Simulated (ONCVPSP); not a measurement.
## Plane-wave convergence, ONCV potential for Po

* Element: Po
* Generator: ONCVPSP 4.0.1
* Type: optimised norm-conserving Vanderbilt (ONCV)
* Functional: PBEsol
* Relativity: scalar-relativistic
* Frozen core: [Kr] 4d10 4f14
* Valence charge: 24
* Reference configuration: 5s2 5p6 5d10 6s2 6p2 (charge +2)
* Partial waves: 5s+6s: rc 1.25 bohr, ncon 4, nbas 7, qcut 7.4 1/bohr, 2 projectors; 5p+6p: rc 1.15 bohr, ncon 4, nbas 8, qcut 10.4 1/bohr, 2 projectors; 5d: rc 1.80 bohr, ncon 3, nbas 7, qcut 10.2 1/bohr, 2 projectors, debl 3.8 Ha
* Local potential: polynomial inside 0.90 bohr (lpopt 5, dvloc0 4 Ha)
* Core correction: none

Task: For each optimised wave give the share of its norm inside rc, the residual kinetic energy above qcut (Ha) and the cutoffs (Ha) for errors of 10, 1, 0.1 and 0.01 mHa per electron.

Result:

| wave | norm inside rc | residual KE | 10 mHa | 1 mHa | 0.1 mHa | 0.01 mHa |
| --- | --- | --- | --- | --- | --- | --- |
| 5s | 0.944 | 2.8e-03 | 23.1 | 52.5 | 81.7 | 118.7 |
| 6s | 0.098 | 3.5e-03 | 23.4 | 45.3 | 94.2 | 111.1 |
| 5p | 0.794 | 1.1e-04 | 37.4 | 46.4 | 54.7 | 149.0 |
| 6p | 0.052 | 4.1e-05 | 29.6 | 42.4 | 51.1 | 75.4 |
| 5d | 0.916 | 1.3e-09 | 23.0 | 28.9 | 33.8 | 38.1 |
| d projector 2 | 0.073 | 6.8e-10 | 19.9 | 26.6 | 32.4 | 37.5 |

The occupied waves need 53 Ha and 94 Ha for 1 and 0.1 mHa. Note: no bound ghost flagged; GHOST(+) flagged for s at 102.5 eV.

Run time: the ONCVPSP run behind this needed 5.3 s of wall time on one thread (processor not recorded).
